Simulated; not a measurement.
The nuclear charge of neutral copernicium is varied continuously with 112 electrons held in [Rn] 5f14 6d10 7s2 (a fixed model configuration). Calculated with a radial shooting solver on a logarithmic mesh with Libxc functionals: Dirac Kohn-Sham, PBE, spin-unpolarised, spherical densities, point nucleus. By the Hellmann-Feynman theorem dE/dZ = E(electron-nucleus)/Z, the electronic potential at the nucleus.

[
 {"Z": "111.8", "E (hartree)": "-47286.8034", "E(electron-nucleus)/Z (hartree)": "-1185.54", "HOMO": "6d5/2", "e(HOMO) (eV)": "-4.927", "<r> HOMO (bohr)": "1.866"},
 {"Z": "111.9", "E (hartree)": "-47405.4899", "E(electron-nucleus)/Z (hartree)": "-1188.18", "HOMO": "6d5/2", "e(HOMO) (eV)": "-5.907", "<r> HOMO (bohr)": "1.847"},
 {"Z": "112", "E (hartree)": "-47524.4410", "E(electron-nucleus)/Z (hartree)": "-1190.83", "HOMO": "6d5/2", "e(HOMO) (eV)": "-6.911", "<r> HOMO (bohr)": "1.829"},
 {"Z": "112.1", "E (hartree)": "-47643.6576", "E(electron-nucleus)/Z (hartree)": "-1193.49", "HOMO": "6d5/2", "e(HOMO) (eV)": "-7.938", "<r> HOMO (bohr)": "1.811"},
 {"Z": "112.2", "E (hartree)": "-47763.1407", "E(electron-nucleus)/Z (hartree)": "-1196.17", "HOMO": "6d5/2", "e(HOMO) (eV)": "-8.986", "<r> HOMO (bohr)": "1.795"},
 {"Z": "112.3", "E (hartree)": "-47882.8914", "E(electron-nucleus)/Z (hartree)": "-1198.85", "HOMO": "6d5/2", "e(HOMO) (eV)": "-10.055", "<r> HOMO (bohr)": "1.779"},
 {"Z": "112.4", "E (hartree)": "-48002.9107", "E(electron-nucleus)/Z (hartree)": "-1201.54", "HOMO": "6d5/2", "e(HOMO) (eV)": "-11.145", "<r> HOMO (bohr)": "1.763"},
 {"Z": "112.5", "E (hartree)": "-48123.1997", "E(electron-nucleus)/Z (hartree)": "-1204.24", "HOMO": "6d5/2", "e(HOMO) (eV)": "-12.254", "<r> HOMO (bohr)": "1.749"}
]

The central difference of E at Z = 112 is -1190.838 hartree, to compare with the third column; the second derivative is -26.6 hartree.

Timing: 8 timed runs behind this took 0.28 to 0.33 s of wall time each (median 0.3 s), on one thread (processor not recorded).
